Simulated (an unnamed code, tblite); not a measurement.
Cost and result up the ladder for Ru(PH3)2(CO)3 (C₃H₆O₃P₂Ru) (15 atoms). The state is a singlet with charge 0. Geometry: PBE-D4/def2-SVP.

```xyz
15

Ru   -0.0054   -0.0018   -0.0092
P     1.0955    0.4322    1.9912
H     2.3505    1.1223    1.9697
H     1.4862   -0.6597    2.8321
H     0.4501    1.2290    2.9913
P    -1.1065   -0.4363   -2.0111
H    -0.4924   -1.2933   -2.9791
H    -1.4307    0.6473   -2.8882
H    -2.3945   -1.0601   -1.9879
C     1.4174    0.8601   -0.9680
O     2.2984    1.3910   -1.5237
C    -1.5080    1.0235    0.6052
O    -2.4075    1.6528    1.0075
C     0.0872   -1.8838    0.3593
O     0.1597   -3.0232    0.6110
```

The unnamed code on 2 threads of AMD EPYC 7R13 on a shared host and a share (18 GiB) of an NVIDIA H100 80GB HBM3; xTB runs through tblite on one thread. Times are rough, summed over both states, and most runs start from the orbitals of an earlier one. PBE0-D4/def2-TZVP serves as the yardstick here, not as an exact answer. The other state is a doublet.

In the def2 sets Ru takes a core potential; there is no spin–orbit coupling. The xTB rows come from tblite. HOMO above LUMO, or a gap near zero within one spin, warns that the state may not be the lowest or that an electron is smeared out.

Raw xTB energies of ions are shifted by several eV.

```
                          level  functions  wall time  vertical IE (eV)  difference from PBE0-D4/def2-TZVP (eV)                                     remarks
                       GFN2-xTB         57          –             12.37                                    4.70                                           –
                       GFN1-xTB         63          –             13.48                                    5.81                                           –
               PBE-D4/def2-TZVP        336       16 s              7.69                                    0.02  gap within one spin near zero (+1 doublet)
            r2SCAN-D4/def2-TZVP        336       19 s              7.70                                    0.03                                           –
PBE0-D4/def2-TZVP (with forces)        336       26 s              7.67                                    0.00                                           –
```

Wall-clock times with 15 atoms in the input: PBE-D4/def2-TZVP single point in the unnamed code (2 runs), 6.5 to 9 s each on one NVIDIA H100 GPU, with 2 threads; r2SCAN-D4/def2-TZVP single point in the unnamed code (2 runs), 9 to 10 s each on one NVIDIA H100 GPU, with 2 threads; PBE0-D4/def2-TZVP single point in the unnamed code (2 runs), 11 to 15 s each on one NVIDIA H100 GPU, with 2 threads. They ran on 2 threads of AMD EPYC 7R13, plus one NVIDIA H100 GPU. The times give a sense of scale, and aren't a controlled comparison. The machines and some GPUs were shared, and the unnamed code was a development build.
